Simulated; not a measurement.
Values are calculated unless marked as measured or tabulated.
Species: the titanium ion Ti4+. Configuration: [He] 2s2 2p5.5 3s2 3p6 3d0.5 (fractional occupations, a model configuration). Code: a radial shooting solver on a logarithmic mesh with Libxc functionals. Model: scalar-relativistic Kohn-Sham, PBE, spin-polarised, spherical densities, point nucleus; open shells are filled with parallel spins first.

Local quantities along the radius. ELF = 1/(1 + alpha^2) is the electron localisation function; alpha = (tau - tau_W)/tau_unif compares the Pauli kinetic energy density with that of the uniform gas (summed over spins); r v_xc is r times the local exchange-correlation potential of spin up (hartree bohr). tau is taken from the large components.

r (bohr),ELF,alpha,r v_xc
0.003672,1.000,0.01426,-0.1037
0.00414,1.000,0.01456,-0.1116
0.004668,1.000,0.01493,-0.1204
0.005263,1.000,0.01539,-0.1302
0.005886,1.000,0.01591,-0.1404
0.006637,1.000,0.01658,-0.1523
0.007483,1.000,0.01739,-0.1655
0.008437,1.000,0.01837,-0.1799
0.009513,1.000,0.01956,-0.1957
0.01064,1.000,0.02091,-0.2117
0.012,0.999,0.02267,-0.2301
0.01353,0.999,0.02484,-0.2500
0.01525,0.999,0.02757,-0.2712
0.01706,0.999,0.03076,-0.2920
0.01923,0.999,0.03511,-0.3155
0.02169,0.998,0.04077,-0.3398
0.02445,0.998,0.04825,-0.3648
0.02757,0.997,0.05835,-0.3898
0.03083,0.995,0.07118,-0.4129
0.03477,0.992,0.09029,-0.4368
0.0392,0.986,0.1178,-0.4591
0.0442,0.976,0.1583,-0.4790
0.04983,0.954,0.2191,-0.4959
0.05574,0.915,0.3044,-0.5086
0.06284,0.837,0.4421,-0.5185
0.07085,0.704,0.6478,-0.5251
0.07989,0.534,0.9350,-0.5290
0.09007,0.379,1.280,-0.5305
0.1007,0.289,1.569,-0.5316
0.1136,0.257,1.699,-0.5406
0.1281,0.289,1.569,-0.5724
0.1444,0.384,1.267,-0.6304
0.1628,0.524,0.9525,-0.6989
0.1821,0.655,0.7252,-0.7596
0.2053,0.758,0.5648,-0.8144
0.2315,0.817,0.4740,-0.8536
0.261,0.839,0.4386,-0.8731
0.2943,0.825,0.4605,-0.8697
0.3292,0.761,0.5608,-0.8448
0.3712,0.585,0.8418,-0.7991
0.4185,0.316,1.471,-0.7452
0.4718,0.146,2.418,-0.6844
0.532,0.117,2.745,-0.6316
0.595,0.201,1.992,-0.7278
0.6709,0.454,1.096,-0.8420
0.7564,0.716,0.6304,-0.9305
0.8529,0.835,0.4449,-0.9945
0.954,0.870,0.3869,-1.016
1.076,0.870,0.3872,-0.9969
1.213,0.840,0.4365,-0.9365
1.367,0.771,0.5444,-0.8392
1.542,0.641,0.7485,-0.7208
1.724,0.452,1.102,-0.6218
1.944,0.227,1.844,-0.5535
2.192,0.078,3.447,-0.5054
2.472,0.019,7.214,-0.4381
2.787,0.004,16.78,-0.3456
3.117,0.001,39.75,-0.2554
3.514,0.000,105.5,-0.1722
3.963,0.000,290.9,-0.1089

On this mesh the ELF has minima near r = 0.11, 0.53 bohr, which separate the shells, and maxima near 0.26 (0.84), 0.95 (0.87).

The calculation behind this needed 0.14 s (wall time) on one thread (processor not recorded).
